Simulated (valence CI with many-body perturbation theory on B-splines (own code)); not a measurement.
## E1 transitions of Pa84+

Calculated by configuration interaction combined with many-body perturbation theory (CI+MBPT): five valence electrons over a frozen Dirac-Fock core [He], radial functions for each j: 9 s, 9 p, 8 d, 6 f, 3 g, 1 h, with the one-electron correlation potential Σ1 (screened to all orders), the two-electron term Σ2, the three-electron term Σ3, Breit, model QED; selected single and double excitations, second order for the rest (own B-spline code, finite nucleus).

No measured spectrum was set against this ion. As an estimate, large intervals hold to a few tenths of a per cent, small ones and those within an open d or f shell to about a per cent. Among the levels kept, up to 1300 cm⁻¹ of a level comes from second order outside the variational space, and about a tenth of that is noise between levels of different J, which matters for small intervals.

Lines 101 to 150 of 264 in falling wavelength, among levels below 154190 × 10³ cm⁻¹, chosen from the strongest by gf and those to the six lowest levels. Wavelengths and rates use the calculated energies. Electric multipoles are in the length gauge, E1 and E2 with the static RPA response of the core. Weak lines are less certain than strong ones. Lines between different terms over intervals too small for the method are left out, as are lines whose strength nearly cancels. The highest levels of a list are the least certain.

Levels are named by their leading jj configuration (3d3/2^4 stands for four electrons in 3d with j = 3/2), which in mixed levels can hold well under half, so a name can repeat and another be missing. Letters in brackets count levels of one name in rising energy.

```csv
λ vac (nm),Upper,Lower,A (s⁻¹),S (a.u.) with core polarisation,S without
0.2865,(2s 2p1/2^2 2p3/2 3d3/2) J=3/2 [b],(2s^2 2p1/2^2 3d3/2) J=3/2,1.07e+14,4.96e-03,4.96e-03
0.2864,(2s 2p3/2^4) J=1/2,(2s^2 2p3/2^3) J=3/2,1.66e+14,3.84e-03,3.84e-03
0.2862,(2s 2p1/2^2 2p3/2 3d3/2) J=5/2 [b],(2s^2 2p1/2^2 3d3/2) J=3/2,9.03e+13,6.27e-03,6.28e-03
0.2862,(2s 2p1/2^2 2p3/2 3p1/2) J=1/2,(2s^2 2p1/2^2 3p1/2) J=1/2,1.10e+14,2.54e-03,2.55e-03
0.2862,(2s 2p1/2^2 2p3/2 3p1/2) J=3/2 [b],(2s^2 2p1/2^2 3p1/2) J=1/2,1.08e+14,4.99e-03,4.99e-03
0.2862,(2s 2p1/2^2 2p3/2 3s) J=1/2,(2s^2 2p1/2^2 3s) J=1/2,1.09e+14,2.53e-03,2.53e-03
0.2854,(2s 2p1/2^2 2p3/2 3p3/2) J=3/2 [b],(2s^2 2p1/2^2 3p3/2) J=3/2,1.04e+14,4.78e-03,4.78e-03
0.2854,(2s 2p1/2^2 2p3/2 3d3/2) J=1/2 [b],(2s^2 2p1/2^2 3d3/2) J=3/2,1.23e+14,2.82e-03,2.82e-03
0.2853,(2s 2p1/2^2 2p3/2 3s) J=3/2 [b],(2s^2 2p1/2^2 3s) J=1/2,1.01e+14,4.64e-03,4.65e-03
0.2851,(2s 2p1/2^2 2p3/2 3p3/2) J=1/2 [b],(2s^2 2p1/2^2 3p3/2) J=3/2,1.20e+14,2.75e-03,2.76e-03
0.2837,(2s 2p1/2^2 2p3/2^2) J=1/2,(2s^2 2p1/2^2 2p3/2) J=3/2,8.58e+13,1.94e-03,1.94e-03
0.2837,(2s 2p1/2^2 2p3/2^2) J=3/2,(2s^2 2p1/2^2 2p3/2) J=3/2,1.65e+14,7.43e-03,7.44e-03
0.2823,(2s 2p1/2 2p3/2^3) J=3/2 [b],(2s^2 2p1/2 2p3/2^2) J=5/2,1.37e+14,6.08e-03,6.09e-03
0.2812,(2s 2p1/2 2p3/2^3) J=1/2,(2s^2 2p1/2 2p3/2^2) J=3/2,1.43e+14,3.13e-03,3.14e-03
0.2810,(2s 2p1/2 2p3/2^3) J=3/2 [b],(2s^2 2p1/2 2p3/2^2) J=3/2,6.95e+12,3.04e-04,3.05e-04
0.2778,(2p1/2^2 2p3/2^3) J=3/2,(2s 2p1/2^2 2p3/2^2) J=5/2,4.36e+13,1.84e-03,1.85e-03
0.2761,(2s^2 2p1/2^2 4p1/2) J=1/2,(2s^2 2p1/2^2 3d3/2) J=3/2,4.54e+13,9.43e-04,9.42e-04
0.2728,(2s^2 2p1/2^2 4s) J=1/2,(2s^2 2p1/2^2 3p3/2) J=3/2,1.48e+14,2.97e-03,2.97e-03
0.2189,(2s^2 2p1/2^2 4s) J=1/2,(2s^2 2p1/2^2 3p1/2) J=1/2,4.64e+13,4.81e-04,4.80e-04
0.2111,(2s^2 2p1/2^2 4p1/2) J=1/2,(2s^2 2p1/2^2 3s) J=1/2,2.09e+14,1.94e-03,1.94e-03
0.1549,(2s 2p1/2 2p3/2^3) J=3/2 [a],(2s^2 2p1/2^2 2p3/2) J=3/2,5.25e+10,3.86e-07,3.86e-07
0.1522,(2s 2p1/2 2p3/2^3) J=1/2,(2s^2 2p1/2^2 2p3/2) J=3/2,2.41e+11,8.40e-07,8.41e-07
0.1522,(2s 2p1/2 2p3/2^3) J=3/2 [b],(2s^2 2p1/2^2 2p3/2) J=3/2,1.37e+11,9.53e-07,9.54e-07
0.1516,(2s 2p3/2^4) J=1/2,(2s^2 2p1/2 2p3/2^2) J=3/2,3.17e+11,1.09e-06,1.09e-06
0.1378,(2s^2 2p1/2^2 3p1/2) J=1/2,(2s 2p1/2^2 2p3/2^2) J=1/2,5.24e+10,1.35e-07,1.35e-07
0.1225,(2s^2 2p1/2^2 3p3/2) J=3/2,(2s 2p1/2^2 2p3/2^2) J=1/2,2.10e+10,7.62e-08,7.63e-08
0.1208,(2s^2 2p1/2^2 3p3/2) J=3/2,(2s 2p1/2^2 2p3/2^2) J=5/2,1.20e+11,4.18e-07,4.18e-07
0.1151,(2s^2 2p1/2^2 3d3/2) J=3/2,(2s^2 2p1/2 2p3/2^2) J=1/2,1.89e+10,5.69e-08,5.70e-08
0.1141,(2s^2 2p1/2^2 3d3/2) J=3/2,(2s^2 2p1/2 2p3/2^2) J=3/2,4.63e+10,1.36e-07,1.36e-07
0.09712,(2s^2 2p1/2 2p3/2 3p1/2) J=3/2 [a],(2s 2p1/2^2 2p3/2^2) J=1/2,1.24e+11,2.24e-07,2.24e-07
0.09654,(2s^2 2p1/2 2p3/2 3p1/2) J=3/2 [b],(2s 2p1/2^2 2p3/2^2) J=1/2,1.30e+12,2.30e-06,2.30e-06
0.09604,(2s^2 2p1/2 2p3/2 3p1/2) J=3/2 [a],(2s 2p1/2^2 2p3/2^2) J=5/2,7.89e+10,1.38e-07,1.38e-07
0.09595,(2s^2 2p1/2 2p3/2 3p1/2) J=5/2,(2s 2p1/2^2 2p3/2^2) J=5/2,4.05e+11,1.06e-06,1.06e-06
0.09547,(2s^2 2p1/2 2p3/2 3p1/2) J=3/2 [b],(2s 2p1/2^2 2p3/2^2) J=5/2,1.65e+12,2.84e-06,2.84e-06
0.09470,(2s 2p1/2^2 2p3/2 3s) J=3/2 [a],(2s 2p1/2^2 2p3/2^2) J=1/2,2.24e+14,3.75e-04,3.75e-04
0.09428,(2s^2 2p1/2 2p3/2 3s) J=3/2 [a],(2s^2 2p1/2 2p3/2^2) J=1/2,1.60e+12,2.65e-06,2.65e-06
0.09418,(2s^2 2p1/2 2p3/2 3s) J=1/2,(2s^2 2p1/2 2p3/2^2) J=1/2,2.31e+14,1.90e-04,1.90e-04
0.09407,(2s^2 2p1/2 2p3/2 3s) J=3/2 [b],(2s^2 2p1/2 2p3/2^2) J=1/2,2.29e+14,3.76e-04,3.76e-04
0.09406,(2s 2p1/2^2 2p3/2 3s) J=1/2,(2s 2p1/2^2 2p3/2^2) J=3/2,5.63e+14,4.62e-04,4.62e-04
0.09405,(2s 2p1/2^2 2p3/2 3s) J=1/2,(2s 2p1/2^2 2p3/2^2) J=1/2,2.37e+14,1.95e-04,1.95e-04
0.09397,(2s 2p1/2^2 2p3/2 3s) J=3/2 [b],(2s 2p1/2^2 2p3/2^2) J=3/2,2.97e+14,4.86e-04,4.86e-04
0.09396,(2s 2p1/2^2 2p3/2 3s) J=3/2 [b],(2s 2p1/2^2 2p3/2^2) J=1/2,2.52e+11,4.13e-07,4.13e-07
0.09395,(2s 2p1/2^2 2p3/2 3s) J=5/2,(2s 2p1/2^2 2p3/2^2) J=5/2,3.21e+14,7.88e-04,7.88e-04
0.09379,(2s^2 2p1/2^2 3s) J=1/2,(2s^2 2p1/2^2 2p3/2) J=3/2,6.75e+14,5.50e-04,5.50e-04
0.09373,(2s^2 2p1/2 2p3/2 3s) J=3/2 [a],(2s^2 2p1/2 2p3/2^2) J=5/2,6.05e+13,9.83e-05,9.83e-05
0.09367,(2s 2p1/2^2 2p3/2 3s) J=3/2 [a],(2s 2p1/2^2 2p3/2^2) J=5/2,5.09e+14,8.25e-04,8.25e-04
0.09360,(2s^2 2p1/2 2p3/2 3s) J=5/2,(2s^2 2p1/2 2p3/2^2) J=5/2,3.20e+14,7.78e-04,7.78e-04
0.09358,(2s^2 2p1/2 2p3/2 3s) J=3/2 [a],(2s^2 2p1/2 2p3/2^2) J=3/2,2.87e+14,4.65e-04,4.64e-04
0.09353,(2s^2 2p1/2 2p3/2 3s) J=3/2 [b],(2s^2 2p1/2 2p3/2^2) J=5/2,4.88e+14,7.88e-04,7.88e-04
0.09349,(2s^2 2p1/2 2p3/2 3s) J=1/2,(2s^2 2p1/2 2p3/2^2) J=3/2,5.68e+14,4.58e-04,4.57e-04
```

Time and hardware: the calculation behind this took 2.8 min on one thread of Arm Neoverse V1. The host was shared with other jobs, which can slow a run.
